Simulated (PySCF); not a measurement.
A side-by-side comparison of computed properties.

First species: C₃H₈ClFSi₂.
SMILES: `C(=C/C[SiH2]Cl)(/F)[SiH3]`

Second species: C4H9ClOSi.
SMILES: `C[C@@H]1CO[Si@H](Cl)C1`

Levels: CAM-B3LYP/def2-SVPD for HOMO energy, LUMO energy, HOMO–LUMO gap and static isotropic polarisability; TDDFT CAM-B3LYP/def2-SVPD for lowest singlet excitation; TDA CAM-B3LYP/def2-SVPD for lowest triplet excitation (Tamm–Dancoff). Geometries: GFN2-xTB. All species are isolated and taken at one optimised geometry, non-relativistic unless stated; the electronic structure was computed with PySCF and density fitting.

The conformers computed, where there is a choice (atom-mapped SMILES and torsion angles):
- `[F:1]/[C:2]([SiH3:3])=[CH:4]\[CH2:5][SiH2:6][Cl:7]`: C2–C4–C5–Si6 99°, C4–C5–Si6–Cl7 60°

The conformers of `C[C@@H]1CO[Si@H](Cl)C1` aren't listed.

| property | column X | column Y |
| --- | --- | --- |
| HOMO energy | -8.57 eV | -9.58 eV |
| LUMO energy | 0.68 eV | 1.15 eV |
| HOMO–LUMO gap | 9.25 eV | 10.73 eV |
| lowest singlet excitation | 6.50 eV | 7.60 eV |
| lowest triplet excitation (Tamm–Dancoff) | 4.12 eV | 7.23 eV |
| static isotropic polarisability | 104.4 au | 83.8 au |

Problem. Which column belongs to which species?

Solution. Column X is the first species and column Y the second. The first has 15 atoms and 80 electrons, the second 16 and 72.

Problem. How does each property change from the first species to the second?

Solution. HOMO energy -1.01 eV; LUMO energy +0.47 eV; HOMO–LUMO gap +1.48 eV; lowest singlet excitation +1.10 eV; lowest triplet excitation (Tamm–Dancoff) +3.11 eV; static isotropic polarisability -20.6 au.

On the first: The vertical singlet–triplet gap S1 − T1 is 2.38 eV (TDDFT singlet less Tamm–Dancoff triplet; S1: HOMO→LUMO, weight 0.84; T1: HOMO→LUMO, weight 0.73). The polarisability is 15.47 Å³ as a volume (1 au = 0.148185 Å³), or 1.30 au for each of the 80 electrons.

On the second: The polarisability is 12.41 Å³ as a volume (1 au = 0.148185 Å³), or 1.16 au for each of the 72 electrons. The 8 singlets span 7.60 to 8.78 eV, and their oscillator strengths add up to 0.18.

Time and hardware: of two timed runs behind this (TDDFT CAM-B3LYP/def2-SVPD; inputs of 15 to 16 atoms), the shorter needed 67 s of wall time and the longer 1.8 min, on one thread of Arm Neoverse N1 or Arm Neoverse V1. The hosts were shared with other jobs, which can slow a run.
